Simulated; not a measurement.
**Isomers**

Structures of CH₃BOSi, singlet, relaxed at PBE0-D4/def2-TZVP (vibrations not checked; lower isomers may exist, and structures with a doubtful reference or unclear bonds are left out). Basis: def2-TZVPP; cores frozen in the correlated methods. B3LYP uses VWN-RPA correlation.

Q: Rank them by CCSD(T) energy, lowest first, and give each one's height above the lowest. Links in brackets join atoms within 1.22 times the sum of their covalent radii (1.1 for two metals). (To be estimated.)
A.
CH₃BOSi ([OH][C]1[BH][SiH]1)
```
7
angstrom
B -0.6697 0.3640 -0.0706
Si 0.3213 0.2107 -1.6505
C 0.6679 -0.3199 -0.0274
O 1.3925 -0.8954 0.9314
H 0.9867 0.1678 -2.9851
H -1.6084 0.6962 0.5728
H 2.2151 -1.2283 0.5580
```
B.
CH₃BOSi ([BH][CH][Si][OH])
```
7
angstrom
B 1.7489 -0.6818 0.4435
Si -0.2688 0.3506 -1.0803
C 0.4459 -0.2757 0.5326
O -1.7881 0.7061 -0.4906
H -2.3790 1.0623 -1.1586
H -0.2579 -0.2447 1.3566
H 2.8611 -0.9944 0.2277
```
C.
CH₃BOSi ([BH2][Si][CH][O])
```
7
angstrom
B -0.8435 0.9376 -0.3817
Si 0.6533 -0.0189 -1.2346
C 0.9703 -0.8491 0.4051
O 0.3413 -1.8633 0.1263
H -1.8817 0.4091 -0.1093
H -0.7340 2.1159 -0.1745
H 1.4943 -0.7314 1.3687
```
D.
CH₃BOSi ([CH]1[BH]2[O][SiH]12)
```
7
angstrom
B -0.2656 0.3135 0.1040
O 0.6719 0.7103 1.1550
Si 1.5842 -0.4918 0.4961
C 0.3972 -0.8353 -0.6672
H 2.9199 -0.7987 1.0713
H -1.3115 0.8755 -0.0038
H 0.1356 -1.4577 -1.5023
```

A: The calculation gives: D (0.00 kcal/mol), B (21.64 kcal/mol), A (58.60 kcal/mol), C (71.65 kcal/mol). Heights count from the lowest.

Q: Do PBE-D4, r2SCAN-D4, PBE0-D4, B3LYP-D4, wB97M-V, HF, MP2 give the same order? (A judgement: the text doesn't fix the answer.)

A: The calculation gives: All do.

No T1 diagnostic of these runs exceeds 0.027. The T1 diagnostic is large here, which may signal multireference character or strong orbital relaxation, so CCSD(T) is less sure.

For scale, one of the runs: CCSD(T)/def2-TZVPP, 177 basis functions, launched by `dft run in.yaml --threads 2 --pin off --events-out ev --progress --plain --max-ram 4352MiB`. Hardware: 2 CPU threads of an Arm Neoverse V1, shared host. Wall time 39 s; peak host memory 1.6 GiB.
